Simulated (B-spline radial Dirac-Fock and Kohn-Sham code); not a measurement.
# Form factor and incoherent scattering function of Es

System: the Es atom, [Rn] 5f11 7s2.

Method: Dirac-Fock orbitals of the configuration average with a finite nucleus. Computed with a radial finite-basis atomic code. f₀ is the Fourier transform of the spherical electron density, S the Waller-Hartree incoherent function, and s = sin θ/λ. The electron scattering factor follows from the Mott-Bethe formula f_e = 0.023934 Å⁻¹·(Z − f₀)/s².

| s (Å⁻¹) | f₀ | S | f_e (Å) |
| --- | --- | --- | --- |
| 0 | 99.000 | 0.000 | – |
| 0.05 | 97.408 | 2.080 | 15.241 |
| 0.1 | 93.716 | 5.654 | 12.647 |
| 0.15 | 89.278 | 9.148 | 10.341 |
| 0.2 | 84.547 | 12.429 | 8.648 |
| 0.25 | 79.730 | 15.377 | 7.380 |
| 0.3 | 75.042 | 18.108 | 6.371 |
| 0.35 | 70.648 | 20.722 | 5.539 |
| 0.4 | 66.627 | 23.223 | 4.843 |
| 0.45 | 62.990 | 25.590 | 4.256 |
| 0.5 | 59.710 | 27.823 | 3.761 |
| 0.6 | 54.049 | 31.974 | 2.988 |
| 0.7 | 49.325 | 35.801 | 2.426 |
| 0.8 | 45.307 | 39.330 | 2.008 |
| 0.9 | 41.843 | 42.589 | 1.689 |
| 1 | 38.816 | 45.620 | 1.440 |
| 1.1 | 36.132 | 48.436 | 1.244 |
| 1.2 | 33.714 | 51.024 | 1.085 |
| 1.4 | 29.455 | 55.458 | 0.849 |
| 1.6 | 25.779 | 59.023 | 0.685 |
| 1.8 | 22.629 | 62.015 | 0.564 |
| 2 | 20.016 | 64.673 | 0.473 |
| 2.5 | 15.655 | 70.503 | 0.319 |
| 3 | 13.301 | 75.390 | 0.228 |
| 3.5 | 11.626 | 79.256 | 0.171 |
| 4 | 10.073 | 82.196 | 0.133 |
| 5 | 7.409 | 86.290 | 0.088 |
| 6 | 5.775 | 89.101 | 0.062 |

f₀ starts at the number of electrons, 99, and has fallen to half at s ≈ 0.70 Å⁻¹. The sum of ⟨r²⟩ over the electrons is 93.71 bohr². It fixes the forward electron scattering factor, f_e(0) = (a₀/3)Σ⟨r²⟩ = 16.529 Å.
